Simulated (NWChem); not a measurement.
```csv
,SMILES,formula,geometry optimised at
A,F[Si]1(F)C=N[SiH2]1,CH3F2NSi2,PBE0/def2-SVP
B,[CH3][Ge][Cl],"CH3ClGe, singlet",PBE0/def2-SVP
C,C[Si]F,"CH3FSi, singlet",PBE0/def2-SVP
D,[Br][Mg][F],MgBrF,PBE0/def2-SVP
```

Rank by dipole moment, lowest first, as NWChem gives it at PBE0/def2-TZVP. Flexible species stand in one conformer each, which need not be the lowest.

D (0.24 D), A (0.81 D), C (1.65 D), B (2.27 D)
